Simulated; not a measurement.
Effect of the nuclear size on neutral protactinium, [Rn] 5f2 6d1 7s2. Calculated with a radial shooting solver on a logarithmic mesh with Libxc functionals: Dirac Kohn-Sham, exchange-only LDA, spin-unpolarised, spherical densities, finite nucleus; open shells fill j = l - 1/2 first; Fermi nuclear charge, rms radius 5.6995 fm. The rms radius is varied about that value; shifts are against it.

rms radius (fm) = 4.9073: total energy shift (eV) -84.0; density at nucleus (e/bohr^3) 6.188e+06; 1s1/2 shift (meV) -32600; 2s1/2 shift (meV) -5440; 6s1/2 shift (meV) -15.4; 6p1/2 shift (meV) 0.871; 7s1/2 shift (meV) -1.09; 5f5/2 shift (meV) 2.60; 7p1/2 (empty) shift (meV) 0.435
rms radius (fm) = 5.3632: total energy shift (eV) -36.4; density at nucleus (e/bohr^3) 5.892e+06; 1s1/2 shift (meV) -14100; 2s1/2 shift (meV) -2350; 6s1/2 shift (meV) -6.68; 6p1/2 shift (meV) 0.376; 7s1/2 shift (meV) -0.473; 5f5/2 shift (meV) 1.13; 7p1/2 (empty) shift (meV) 0.188
rms radius (fm) = 5.6995: total energy shift (eV) 0; density at nucleus (e/bohr^3) 5.698e+06; 1s1/2 shift (meV) 0.000; 2s1/2 shift (meV) 0.000; 6s1/2 shift (meV) 0.000; 6p1/2 shift (meV) 0.000; 7s1/2 shift (meV) 0.000; 5f5/2 shift (meV) 0.000; 7p1/2 (empty) shift (meV) 0.000
rms radius (fm) = 5.8762: total energy shift (eV) 19.5; density at nucleus (e/bohr^3) 5.603e+06; 1s1/2 shift (meV) 7580; 2s1/2 shift (meV) 1260; 6s1/2 shift (meV) 3.58; 6p1/2 shift (meV) -0.201; 7s1/2 shift (meV) 0.253; 5f5/2 shift (meV) -0.604; 7p1/2 (empty) shift (meV) -0.101
rms radius (fm) = 6.8394: total energy shift (eV) 130; density at nucleus (e/bohr^3) 5.152e+06; 1s1/2 shift (meV) 50700; 2s1/2 shift (meV) 8430; 6s1/2 shift (meV) 23.9; 6p1/2 shift (meV) -1.34; 7s1/2 shift (meV) 1.69; 5f5/2 shift (meV) -4.03; 7p1/2 (empty) shift (meV) -0.674

Slopes of the eigenvalues against <r^2> in GHz/fm^2, as finite differences over the two radii next to the reference (eigenvalue slopes, not the field-shift constants of lines): 1s1/2 910000, 2s1/2 152000, 6s1/2 431, 6p1/2 -24.2, 7s1/2 30.4, 5f5/2 -72.5, 7p1/2 (empty) -12.1.

Time and hardware: 5 timed runs behind this needed 0.27 to 0.28 s of wall time each (median 0.27 s), on one thread (processor not recorded).
